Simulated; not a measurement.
One change: `BCBS` becomes `BCBF`.

PBE0-D4/def2-TZVP geometries, multiplicity 1. Each molecule was computed in one conformer, which needn't be the lowest.

| property | `BCBS` |
| --- | --- |
| HOMO energy (ωB97M-V/def2-TZVPP) / eV | -10.37 |
| HOMO energy (B3LYP/def2-TZVPP) / eV | -7.95 |
| size of the dipole moment (ωB97M-V/def2-TZVPP) / D | 1.26 |
| LUMO energy (PBE0/def2-TZVPP) / eV | -1.89 |
| LUMO energy (B3LYP/def2-TZVPP) / eV | -2.08 |
| size of the dipole moment (PBE/def2-TZVPP) / D | 1.27 |

Task: Give the same properties after the change, and the shifts. (Best estimate.)

Result: The calculation gave: 
| property | `BCBF` | shift |
| --- | --- | --- |
| HOMO energy (ωB97M-V/def2-TZVPP) / eV | -11.26 | -0.89 |
| HOMO energy (B3LYP/def2-TZVPP) / eV | -8.76 | -0.81 |
| size of the dipole moment (ωB97M-V/def2-TZVPP) / D | 1.16 | -0.10 |
| LUMO energy (PBE0/def2-TZVPP) / eV | -1.74 | 0.15 |
| LUMO energy (B3LYP/def2-TZVPP) / eV | -1.97 | 0.11 |
| size of the dipole moment (PBE/def2-TZVPP) / D | 1.11 | -0.16 |

With PBE0 the HOMO falls by 0.76 eV and the LUMO rises by 0.15 eV, so the gap widens by about 0.91 eV. PBE moves the HOMO by -0.45 eV and ωB97M-V by -0.89 eV. The zero-point energy changes by -20.2 kJ/mol with -3 modes. Dipoles are sizes alone; their direction can turn.

B3LYP here is the variant with VWN-RPA as its local correlation; programs differ in this.

Positive LUMOs are unbound, so they and the gaps depend on the basis.

Wall times of runs on species here (9 to 10 atoms): PBE0-D4/def2-TZVPP single point (2 runs), 2.4 to 9.6 s each; B97M-V/def2-TZVPP single point (2 runs), 8 to 24 s each; PBE0-D4/def2-TZVP relaxation (2 runs), 19 s to 5.3 min each; PBE0-D4/def2-TZVP vibrational analysis (2 runs), 83 s to 5.5 min each. They ran on 2 threads of Arm Neoverse V2 or Intel Xeon at 2.5 GHz. The hosts were shared with other jobs. The program was a development build.
